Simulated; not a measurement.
Born–Oppenheimer molecular dynamics of CH2FOSi (6 atoms, charge 0, multiplicity 2). It starts from a relaxed structure.

These are results of UHF/STO-3G, not measurements.

```
ensemble                      : NVE (velocity Verlet)
time step                     : 0.25 fs
steps asked                   : 166
starting velocities drawn for : 700 K
seed                          : 935449
```

Frames 1.25 fs apart, positions in Å.

Velocities at 5.0 fs (Å/ps):

```
C 0.41 -0.86 -2.82
Si -2.90 -3.08 5.41
O 2.67 1.35 -0.07
F 0.99 6.27 -3.35
H 17.07 -32.63 -22.62
H -1.93 -11.01 -30.08
```

```xyz
6
Properties=species:S:1:pos:R:3 time_fs=5.0 energy_less_start_eV=0.079 T=549
C -0.474 0.911 -0.939
Si -0.391 -0.461 0.285
O 1.197 -0.628 0.857
F -0.629 -1.813 -0.505
H -1.133 1.746 -1.155
H 1.452 0.240 1.188
6
Properties=species:S:1:pos:R:3 time_fs=6.2 energy_less_start_eV=0.154 T=403
C -0.473 0.910 -0.942
Si -0.395 -0.465 0.291
O 1.199 -0.627 0.856
F -0.627 -1.806 -0.510
H -1.116 1.709 -1.183
H 1.456 0.240 1.156
6
Properties=species:S:1:pos:R:3 time_fs=7.5 energy_less_start_eV=0.147 T=417
C -0.470 0.906 -0.944
Si -0.398 -0.467 0.298
O 1.201 -0.628 0.855
F -0.627 -1.800 -0.515
H -1.114 1.688 -1.214
H 1.470 0.267 1.136
6
Properties=species:S:1:pos:R:3 time_fs=8.8 energy_less_start_eV=0.139 T=431
C -0.467 0.899 -0.944
Si -0.400 -0.468 0.305
O 1.202 -0.629 0.853
F -0.626 -1.795 -0.520
H -1.130 1.687 -1.249
H 1.491 0.303 1.120
6
Properties=species:S:1:pos:R:3 time_fs=10.0 energy_less_start_eV=0.181 T=351
C -0.462 0.892 -0.944
Si -0.403 -0.468 0.311
O 1.202 -0.629 0.852
F -0.626 -1.792 -0.526
H -1.154 1.692 -1.284
H 1.507 0.321 1.100
6
Properties=species:S:1:pos:R:3 time_fs=11.2 energy_less_start_eV=0.186 T=342
C -0.458 0.884 -0.943
Si -0.404 -0.467 0.318
O 1.203 -0.627 0.851
F -0.626 -1.790 -0.533
H -1.171 1.686 -1.312
H 1.514 0.308 1.074
6
Properties=species:S:1:pos:R:3 time_fs=12.5 energy_less_start_eV=0.167 T=377
C -0.455 0.878 -0.942
Si -0.406 -0.465 0.324
O 1.204 -0.623 0.851
F -0.626 -1.788 -0.539
H -1.173 1.660 -1.329
H 1.518 0.278 1.044
6
Properties=species:S:1:pos:R:3 time_fs=13.8 energy_less_start_eV=0.170 T=372
C -0.453 0.873 -0.941
Si -0.407 -0.463 0.330
O 1.203 -0.621 0.850
F -0.626 -1.788 -0.546
H -1.161 1.617 -1.334
H 1.526 0.259 1.019
6
Properties=species:S:1:pos:R:3 time_fs=15.0 energy_less_start_eV=0.157 T=396
C -0.452 0.868 -0.940
Si -0.407 -0.459 0.335
O 1.202 -0.620 0.849
F -0.627 -1.789 -0.553
H -1.147 1.568 -1.334
H 1.547 0.269 1.000
6
Properties=species:S:1:pos:R:3 time_fs=16.2 energy_less_start_eV=0.183 T=346
C -0.450 0.862 -0.938
Si -0.407 -0.456 0.340
O 1.199 -0.620 0.848
F -0.628 -1.790 -0.560
H -1.146 1.530 -1.339
H 1.575 0.297 0.986
6
Properties=species:S:1:pos:R:3 time_fs=17.5 energy_less_start_eV=0.204 T=307
C -0.446 0.854 -0.933
Si -0.407 -0.452 0.344
O 1.197 -0.619 0.847
F -0.628 -1.791 -0.566
H -1.165 1.510 -1.353
H 1.597 0.315 0.971
6
Properties=species:S:1:pos:R:3 time_fs=18.8 energy_less_start_eV=0.187 T=339
C -0.441 0.846 -0.928
Si -0.407 -0.448 0.347
O 1.195 -0.617 0.847
F -0.629 -1.792 -0.572
H -1.197 1.502 -1.373
H 1.606 0.306 0.953
```

Of the whole run (42 fs, mean temperature of the second half 261 K): The conserved energy stayed within 0.14 meV per atom of its start (net change 0.077 meV per atom), so the integration is sound. A run of 0.042 ps of so small a system gives no equilibrium averages. Limits of this set-up: minimal basis.

Run time: 65 s on 1 thread of Arm Neoverse V1, on a shared host, peak memory 0.077 GiB.
